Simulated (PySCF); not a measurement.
# Radial density of Lr(88+) (lawrencium, charge +88)

BLYP, [Ne] 3s2 3p3, high-spin 4S determinant. Calculation: PySCF 2.14, in an uncontracted even-tempered set (16 s from 36 bohr⁻², ratio 2.5; 13 p from 46 bohr⁻², ratio 2.5; 4 d from 170 bohr⁻², ratio 2.7; 4 f from 260 bohr⁻², ratio 2.7); scalar relativity by spin-free X2C-1e.

| r (bohr) | 4πr²ρ (e/bohr) | 4πr²(ρα − ρβ) |
| --- | --- | --- |
| 0.0142 | 124.4 | 7.4421 |
| 0.0239 | 158.0 | 12.6996 |
| 0.0401 | 173.8 | 5.3891 |
| 0.0675 | 73.62 | 4.8733 |
| 0.113 | 56.55 | 30.5194 |
| 0.191 | 10.41 | 6.7904 |
| 0.321 | 0.08762 | 0.0601 |

Densities and radii are taken from the X2C orbitals without a picture-change correction, which distorts them close to the nucleus.

Spin-orbit coupling, which splits the p, d and f shells strongly at this Z, is absent. Spin-orbit coupling is strong in this species (close to jj coupling), so the high-spin LS determinant is a model state, not a physical level.
